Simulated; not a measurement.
All-electron atom: Cm LI in [Kr] 4d10.

Method: Dirac Kohn-Sham, relativistic LDA (MacDonald-Vosko exchange, VWN5 correlation), spin-unpolarised, spherical densities, finite nucleus; Fermi nuclear charge, rms radius 5.8153 fm; computed with a radial shooting solver on a logarithmic mesh with Libxc functionals.

Energy parts (eV):
part                       energy
total                  -803753.04
kinetic                1012576.75
electron-nucleus      -1980471.05
Hartree                 172892.56
exchange-correlation     -8751.31

Orbitals (lengths in bohr, moments of r in powers of bohr; r(max) is where P^2 peaks):
orbital  occ.  eigenvalue (eV)    r(max)
1s1/2       2        -129752.7  0.007561
2s1/2       2        -26621.18   0.04571
2p1/2       2        -25826.63   0.03221
2p3/2       4        -21165.99   0.04163
3s1/2       2        -8591.488    0.1288
3p1/2       2        -8228.626    0.1189
3p3/2       4        -7123.235    0.1372
3d3/2       4        -6554.885    0.1050
3d5/2       6        -6334.150    0.1098
4s1/2       2        -3775.282    0.2768
4p1/2       2        -3611.062    0.2711
4p3/2       4        -3261.400    0.3016
4d3/2       4        -3006.926    0.2848
4d5/2       6        -2937.741    0.2929
5s1/2       0        -2095.810    0.5061
5p1/2       0        -2017.134    0.5070
5p3/2       0        -1872.258    0.5501

The highest occupied level is 4d5/2 at -2937.7 eV. For comparison, the ionisation energy in NIST's Atomic Spectra Database is 2976 eV (theoretical). In exact Kohn-Sham theory the highest level is minus the ionisation energy, but local and semilocal functionals leave it too shallow, through self-interaction and a potential that decays too fast; potentials with the right tail come closer. The electron density at the nucleus is 8.499e+06 e/bohr^3.

Time and hardware: the calculation behind this took 0.11 s (wall time) on one thread (processor not recorded).
